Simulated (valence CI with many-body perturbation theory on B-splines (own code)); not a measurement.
Basis-set convergence for Cf LIX

Computed by relativistic CI+MBPT: four valence electrons over a frozen Dirac-Fock core [Kr], radial functions for each j: 7 s, 7 p, 8 d, 6 f, 4 g, 1 h, with the one-electron correlation potential Σ1, the two-electron term Σ2, the three-electron term Σ3, Breit, model QED; selected CI, second order for the rest, scaled by the run's own slope (own B-spline code, finite nucleus).

No measured spectrum was set against this ion. As an estimate, large intervals hold to a few tenths of a per cent, small ones and those within an open d or f shell to about a per cent. The list stops below the first excitations out of the core. Only levels of the ground parity were solved; by the run's estimate the other parity begins above the list, which can be wrong where configurations are misplaced.

The reference run has the lowest level (4d3/2^4) J=0 and an ionisation energy of 3748.50 eV. Its largest variational space holds 17263 state functions.

Levels are named by their leading jj configuration (3d3/2^4 stands for four electrons in 3d with j = 3/2), which in mixed levels can hold well under half, so a name can repeat and another be missing. Letters in brackets count levels of one name in rising energy.

Changed runs:
A. basis 6 s, 6 p, 5 d, 5 f, 1 g
B. basis 5 s, 5 p, 4 d, 4 f

Excitation energies of the reference run in cm⁻¹, and shifts in cm⁻¹:

```tsv
Level	Reference	A	B
(4d3/2^3 4d5/2) J=1	606443	-261	-542
(4d3/2^3 4d5/2) J=4	665954	-27	+239
(4d3/2^3 4d5/2) J=2	682682	-84	+439
(4d3/2^3 4d5/2) J=3	696091	-59	+510
(4d3/2^2 4d5/2^2) J=2 [a]	1251600	-341	-476
(4d3/2^2 4d5/2^2) J=0 [a]	1254580	-312	-717
(4d3/2^2 4d5/2^2) J=4 [a]	1271520	-258	-315
(4d3/2^2 4d5/2^2) J=3 [a]	1278170	-306	-274
(4d3/2^2 4d5/2^2) J=5	1297330	-157	+104
(4d3/2^2 4d5/2^2) J=6	1314290	-55	+391
(4d3/2^2 4d5/2^2) J=1	1321340	-163	+370
(4d3/2^2 4d5/2^2) J=3 [b]	1331980	-97	+574
Ionisation energy (eV)	3748.50	-0.07	-0.15
```

Run times: 3 timed runs behind this took 22 to 51 s of wall time each, on one thread of Intel Xeon 6975P-C (Granite Rapids). The hosts were shared, so the times are rough.
